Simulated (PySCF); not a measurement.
Spectra and structures to be paired. Theory: TDDFT CAM-B3LYP/def2-SVPD, vertical, gas phase, core orbitals frozen in the response in PySCF 2.14.0, density-fitted response routines. Geometries: PBE0-D3(BJ)/def2-SVP; one conformer of each isolated species. Triplets are in the Tamm–Dancoff approximation. Atoms past krypton carry core potentials; spin–orbit coupling is left out.

A. `BC1CC1`
B. `[H][Ge]([H])([F])[F]`
C. `[H]/N=C/[C@@H]1[C@H]2[C@H](C)[C@@]21C#C`
D. `[H][Sn]([CH3])([CH3])[N]1CCCC1`
E. `C=CCc1ccccc1`

Lowest singlet levels (six at most, fewer where fewer were computed) with oscillator strengths:

1. 230 nm (f 0.025); 211 nm (f 0.044); 206 nm (f 0.046); 204 nm (f 0.011); 187 nm (f 0.026); 183 nm (f 0.020); T1 4.96 eV
2. 230 nm (f 0.003); 205 nm (f 0.036); 184 nm (f 0.745); 181 nm (f 0.306); 177 nm (f 0.076); 173 nm (f 0.043); T1 4.05 eV
3. 150 nm (f 0.000); 145 nm (f 0.000); 132 nm (f 0.292); 127 nm (f 0.004); 125 nm (f 0.040); 122 nm (f 0.102); T1 7.76 eV
4. 234 nm (f 0.001); 219 nm (f 0.017); 212 nm (f 0.052); 197 nm (f 0.045); 194 nm (f 0.015); 181 nm (f 0.015); T1 4.49 eV
5. 213 nm (f 0.000); 200 nm (f 0.001); 183 nm (f 0.206); 165 nm (f 0.004); 149 nm (f 0.023); 147 nm (f 0.000); T1 5.20 eV

**Question.** Match each spectrum to its molecule.

**Answer.** 1 = D, 2 = E, 3 = B, 4 = C, 5 = A.
- A: S1 at 5.83 eV, HOMO→LUMO (85%), HOMO-3→LUMO (9%); Löwdin shares by element: HOMO carbon 60%, boron 17% (atoms not listed hold the other 23%); LUMO boron 50%, hydrogen 21% or more, carbon 11% or more (atoms not listed hold the other 19%); HOMO -9.83 and LUMO -0.06 eV.
- B: S1 at 8.27 eV, HOMO→LUMO (98%); Löwdin shares by element: HOMO hydrogen 40%, germanium 30%, fluorine 15% or more (atoms not listed hold the other 15%); LUMO germanium 46%, hydrogen 30%, fluorine 12% or more; HOMO -11.59 and LUMO 0.61 eV; point group C2v, 2 of its 6 listed states under f = 0.0005.
- C: S1 at 5.31 eV, HOMO-2→LUMO (64%), HOMO-1→LUMO (24%); Löwdin shares by element: HOMO carbon 77% or more (atoms not listed hold the other 23%); LUMO carbon 43% or more, nitrogen 29% (atoms not listed hold the other 29%); HOMO -8.17 and LUMO 0.55 eV.
- D: S1 at 5.40 eV, HOMO→LUMO (40%), HOMO→LUMO+3 (27%), HOMO→LUMO+1 (22%); Löwdin shares by element: HOMO nitrogen 56%, carbon 20% or more (atoms not listed hold the other 23%); LUMO tin 35%, carbon 17% or more, hydrogen 6% or more (atoms not listed hold the other 42%); HOMO -7.18 and LUMO 0.88 eV.
- E: S1 at 5.39 eV, HOMO→LUMO (46%), HOMO-1→LUMO+1 (36%); Löwdin shares by element: HOMO carbon 64% or more (atoms not listed hold the other 36%); LUMO carbon 53% or more (atoms not listed hold the other 47%); HOMO -8.21 and LUMO 0.72 eV.
C and D have S1 within 0.10 eV of each other; their strongest listed levels stand at 5.86 eV (f 0.052) and 6.03 eV (f 0.046).
C and E have S1 within 0.08 eV of each other; their strongest listed levels stand at 5.86 eV (f 0.052) and 6.75 eV (f 0.745).
D and E have S1 within 0.02 eV of each other; their strongest listed levels stand at 6.03 eV (f 0.046) and 6.75 eV (f 0.745).

Run times: 5 timed runs behind this (TDDFT CAM-B3LYP/def2-SVPD; inputs of 5 to 23 atoms) took 6 s to 11 min of wall time each (median 2.9 min), on one thread of Arm Neoverse V1 (where recorded). Some hosts were shared with other jobs, which can slow a run.
